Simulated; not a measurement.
Ionisation ladder of argon, from Ar2+ to Ar9+. Each ion is in the ground configuration listed by NIST, and IE = E(next ion) - E(this ion). Method: scalar-relativistic Kohn-Sham, PBEsol, spin-polarised, spherical densities, finite nucleus; open shells are filled with parallel spins first; Fermi nuclear charge, rms radius 3.4274 fm; computed with a radial shooting solver on a logarithmic mesh with Libxc functionals.

species,configuration,"IE, Delta-SCF (eV)",-e(HOMO) (eV),HOMO,<r> HOMO (bohr),"IE, NIST (eV)",kind,error (eV)
Ar2+,[Ne] 3s2 3p4,40.457,33.948,3p down,1.48,40.74,semi-emp.,-0.278
Ar3+,[Ne] 3s2 3p3,59.115,51.521,3p up,1.39,59.6,semi-emp.,-0.465
Ar4+,[Ne] 3s2 3p2,74.806,66.852,3p up,1.33,74.8,semi-emp.,-0.034
Ar5+,[Ne] 3s2 3p1,90.987,82.858,3p up,1.28,91.29,exp.,-0.303
Ar6+,[Ne] 3s2,123.99,115.95,3s,1.19,124.4,semi-emp.,-0.4
Ar7+,[Ne] 3s1,143.98,135.75,3s up,1.15,143.46,semi-emp.,+0.5
Ar8+,[Ne],422.93,394.99,2p,0.370,422.6,semi-emp.,+0.3
Ar9+,[He] 2s2 2p5,479.99,451.26,2p down,0.359,479.8,semi-emp.,+0.2

Reference values: NIST Atomic Spectra Database (exp. = measured, semi-emp. = semi-empirical, theory = theoretical value adopted there). Errors are taken from the NIST values before rounding. The ionisation energy per charge of the ion left behind rises most, in proportion, at Ar8+ ([Ne]), from 17.997 to 46.992 eV. Against the entries that are not theoretical the mean signed error is -0.2 % and the largest -0.8 %. Open shells are spherical and high-spin; term and fine-structure splittings are not resolved.

Timing: 9 timed runs behind this took 0.09 to 4.8 s of wall time each (median 0.13 s), on one thread (processor not recorded).
